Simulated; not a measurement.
Species: C3+. Configuration: 1s1 2s1 3s1 (not the ground configuration).

Method: non-relativistic Kohn-Sham, OLYP, spin-polarised, spherical densities, point nucleus; open shells are filled with parallel spins first; computed with a radial shooting solver on a logarithmic mesh with Libxc functionals.

Energy parts (eV):
total: -612.558
kinetic: 612.558
electron-nucleus: -1275.259
Hartree: 121.087
exchange-correlation: -70.944

Orbitals (lengths in bohr, moments of r in powers of bohr; <r^-3> diverges for s and p1/2):
| orbital | occ. | eigenvalue (eV) | <r^-3> |
|---|---|---|---|
| 1s up | 1 | -409.6444 | - |
| 2s up | 1 | -74.2879 | - |
| 2p up | 0 | -67.7363 | 6.019 |
| 3s up | 1 | -26.6086 | - |
| 3d up | 0 | -22.1712 | 0.2159 |
| 4s up | 0 | -12.6690 | - |
| 4f up | 0 | -10.5553 | 0.02458 |

The highest occupied level is 3s up at -26.609 eV. The configuration is held as typed, so some empty levels lie below it. The spin density at the nucleus is 76.57 e/bohr^3 (1s 68.68, 2s 6.54, 3s 1.35), a Fermi contact field of 4.01e+03 T. Summed over all electrons, <r^2> = 10.27 bohr^2, which gives a Langevin (diamagnetic) susceptibility term of -8.14 x 10^-6 cm^3/mol.

Run time: the run behind this took 0.05 s on one thread of Arm Neoverse V2. The host was shared, so the time is rough.
